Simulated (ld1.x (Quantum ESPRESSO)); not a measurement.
# Pseudopotential generation for Sc (Z = 21): TM semilocal, PW91, non-relativistic.

ld1.x (Quantum ESPRESSO) 7.5 input, shortened:

```
&input
   title='Sc', zed=21., rel=0, dft='PW91', iswitch=3,
   config='[Ar] 3d1 4s2 4p0'
 /
 &inputp
   pseudotype=1, tm=.true., lloc=0,
   nlcc=.true., new_core_ps=.true.
 /
3
3P  2  1   6.00   0.00  1.80  1.80  0.0
3D  3  2   1.00   0.00  1.70  1.70  0.0
3S  1  0   2.00   0.00  1.20  1.20  0.0
 &test
   configts(1)='3s2 3p6 3d1 4s2 4p0'
 /
```

Occupied shells without a wave of their own: 4s. They enter only through the test configuration that unscreens the potential, and ld1.x also counts them in the model core charge.

All-electron outer shells of the reference configuration (PW91, non-relativistic, ld1.x):

| shell | level (eV) | outermost node (bohr) | outermost maximum (bohr) |
| --- | --- | --- | --- |
| 2s | -469.68 | 0.10 | 0.28 |
| 2p | -388.00 | – | 0.23 |
| 3s | -54.44 | 0.43 | 0.93 |
| 3p | -33.65 | 0.39 | 0.97 |
| 4s | -4.19 | 1.33 | 3.14 |
| 3d | -3.43 | – | 1.08 |
| 4p | -1.51 | 1.49 | 4.03 |

What the tests gave:

```
Cutoffs needed           : 90 Ry and 160 Ry (the cutoffs (Ry, on a coarse ladder) from which the occupation-weighted sum of valence levels, in a spherical-Bessel basis at the reference potential, stays within 10 and 1 mRy of its value at 400 Ry)
Ghost test               : no extra level below or beside the all-electron valence levels (p, d, s tested); the semilocal form is local in each channel, so this says nothing of the separable form that plane-wave codes build from it (spherical-Bessel basis up to 400 Ry, 20 bohr box)
Largest excitation error : -1215 meV (all-electron minus pseudo) for 3s2 3p6 3d0 4s0 4p0, out of 7 test configurations
```

ld1.x takes every shell without a wave as core, so the model core holds the 4s electrons as well and exchange and correlation see them twice. This cancels in the reference configuration, but the file is broken for other ones, and its errors say nothing about a proper core correction.

Generation and tests took about 0.95 s on one core of a shared server CPU.
